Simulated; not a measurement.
System: HSiO, charge 1, singlet. HSiO+ (parent SMILES O=[SiH], singlet).
B3LYP-D3(BJ)/def2-TZVP minimum from the program:
```xyz
3

O      0.0000     0.0000    -1.0356
Si     0.0000     0.0000     0.4536
H      0.0000     0.0000     1.9347
```
Charge +1, spin multiplicity 1.

Total energies in cc-pV(T+d)Z, 10 correlated electrons, 6 frozen orbitals. Open shells are spin-unrestricted; no spin-orbit coupling. Correlated methods leave the cores frozen. No relativity. The T1 diagnostic of HSiO+ is 0.031 in the CCSD(T) run and 0.033 in the CCSDT(Q) run. The spin of HSiO+ was assumed, and the state is the lowest solution found for it.

```
method    program  energy (Eh)  minus CCSDT(Q) (mEh)
--------  -------  -----------  --------------------
HF        unnamed   -364.05099                362.32
MP2       unnamed   -364.39339                 19.91
CCSD      unnamed   -364.39234                 20.97
CCSD(T)   unnamed   -364.41096                  2.35
CCSDT(Q)  unnamed   -364.41331                  0.00
```

Rough core times of the program's runs on a shared machine: CCSD(T) under 20 s, CCSDT(Q) 3 min.
